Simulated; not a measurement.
Stepwise reaction of `C[Si](C)(F)F` with hydrogen sulfide, as a gas-phase model of exchange steps in deposition or etching. ΔE in kJ/mol; ΔG adds harmonic PBE0-D4 terms to CCSD(T)/CBS, at 1 bar.

Calculated with an electronic-structure code (gas phase, PBE0-D4/def2-TZVP geometries, no zero-point term in ΔE). CCSD(T)/CBS adds triple-zeta CCSD(T) − MP2 to the extrapolated MP2 energy (def2 sets, frozen cores). This one scheme is used for every species. DFT in def2-TZVPP. B3LYP here is the variant with VWN-RPA as its local correlation; programs differ in this. Each species was taken in one conformer, which may not be the lowest.

```tsv
step	reaction	PBE-D4	B3LYP-D4	ωB97M-V	CCSD(T)/CBS	ΔG(500 K)
1	`C[Si](C)(F)F` + H₂S → `C[Si](C)(F)S` + H–F	86.3	101.2	100.8	95.7	97.5
```

Task: Give the row of step 2, `C[Si](C)(F)S` + H₂S → `C[Si](C)(S)S` + H–F. (Estimate.)

Result: the program gave:
| step | reaction | PBE-D4 | B3LYP-D4 | ωB97M-V | CCSD(T)/CBS | ΔG(500 K) |
| --- | --- | --- | --- | --- | --- | --- |
| 2 | `C[Si](C)(F)S` + H₂S → `C[Si](C)(S)S` + H–F | 67.6 | 82.4 | 83.0 | 76.1 | 88.4 |

Task: By hand: ΔE of the 2 steps together at CCSD(T)/CBS.

Result: (95.7) + (76.1) = 171.8 kJ/mol, or 85.9 kJ/mol a step.

In ΔE each step is lower than the one before. All are uphill at CCSD(T)/CBS. ΔG lies between 88.4 and 97.5 kJ/mol a step. PBE-D4 differs from CCSD(T)/CBS by -9.4 to -8.5 kJ/mol a step. Isolated molecules leave out the surface, adducts and barriers. Largest T1 diagnostic: 0.011.

Wall times of runs on species here (2 to 13 atoms): PBE-D4/def2-TZVPP single point (5 runs), 0.2 to 2.9 s each; B3LYP-D4/def2-TZVPP single point (5 runs), 0.25 to 6 s each; PBE0-D4/def2-TZVP relaxation (5 runs), 0.6 to 29 s each; PBE0-D4/def2-TZVP vibrational analysis (5 runs), 1.2 s to 3 min each. They ran on 2 to 4 threads of various AMD EPYC and Arm Neoverse processors (where recorded). Some hosts were shared, and the program was a development build.
